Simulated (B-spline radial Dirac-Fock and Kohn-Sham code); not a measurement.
The L3 (2p3/2) hole of thorium ions: width and yield against charge

The computed values come from a radial atomic solver: a relativistic independent-particle model: LDA orbitals of the hole state, radiative multipoles to third order, Auger rates from the Coulomb interaction with a continuum orbital, Dirac-Fock energies. Tabulated ground configurations, configuration averages; single configurations, so decays that open only by mixing (as 1s 2s² with 1s 2p² in Be-like ions) are missing and such tiny yields are far too low.

```
 ion           configuration  radiative (eV)  non-radiative (eV)  yield
  Th            [Rn] 6d2 7s2            3.23                4.48  0.419
 Th⁺            [Rn] 6d1 7s2            3.23                4.48  0.419
Th²⁺            [Rn] 5f1 6d1            3.22                4.48  0.419
Th³⁺                [Rn] 5f1            3.22                4.47  0.419
Th⁴⁺  [Xe] 4f14 5d10 6s2 6p6            3.22                4.48  0.419
Th⁵⁺  [Xe] 4f14 5d10 6s2 6p5            3.23                4.48  0.419
Th⁶⁺  [Xe] 4f14 5d10 6s2 6p4            3.23                4.48  0.419
Th⁷⁺  [Xe] 4f14 5d10 6s2 6p3            3.23                4.48  0.419
```
